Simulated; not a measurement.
Reactions of C7H16O, SMILES `CCCC(O)CCC`.

Computed with an electronic-structure code on PBE0-D4/def2-TZVP structures; ΔE is electronic, products minus reactants. CBS: MP2 limit from def2 TZ/QZ plus the TZ coupled-cluster correction, frozen cores. This one scheme is used for every species. Functionals use def2-TZVPP. def2 core potentials past Kr. For Sb, Se outer-core shells are correlated without core-valence functions, which leaves a few kJ/mol of doubt a bond. Scalar relativity is left out up to krypton. One conformer a species, not always the lowest.

| reaction | PBE0-D4 (kJ/mol) | CCSD/CBS(def2) (kJ/mol) | MP2/CBS(def2) (kJ/mol) | CCSD(T)/CBS(def2) (kJ/mol) |
| --- | --- | --- | --- | --- |
| `CCCC(O)CCC` → `CCCCC(O)CC` | -1 | -2 | -3 | -2 |
| `CCCC(O)CCC` + ethanol → diethyl ether + `CCCC(C)O` | 27 | 28 | 32 | 29 |
| `CCCC(O)CCC` + `N=C[SeH]` → `CC[Se]C=N` + `CCCC(C)O` | -12 | -11 | -19 | -14 |
| `CCCC(O)CCC` + stibine → `CC[CH2][SbH2]` + `CCCCO` | 0 | -5 | -11 | -5 |
| `CCCC(O)CCC` + H₂S → `CCCS` + `CCCCO` | 18 | 21 | 20 | 22 |
| `CCCC(O)CCC` → `CCCCCCCO` | 15 | 15 | 16 | 16 |
| `CCCC(O)CCC` + H₂ → `CCCC(C)O` + ethane | -64 | -66 | -58 | -61 |
| `CCCC(O)CCC` + H₂ → `CCCCCCC` + H₂O | -92 | -99 | -97 | -94 |
| `CCCC(O)CCC` + `CCCCCCCC` → `CCCCCCCCCCC` + `CCCCO` | 14 | 13 | 14 | 14 |
| `CCCC(O)CCC` + HCl → `CCCl` + `CCCC(C)O` | 12 | 14 | 14 | 15 |

Largest T1 diagnostic: 0.014, for `[SbH3]`.

Wall-clock times of runs on species here: CCSD(T)/def2-TZVPP single point (21 runs), 0.1 s to 16 min each. They ran on 2 to 11 threads of various AMD EPYC, Arm Neoverse and Intel Xeon processors (where recorded), plus one NVIDIA H100 GPU for 7 of the runs. Some shared hosts and GPUs; development build.
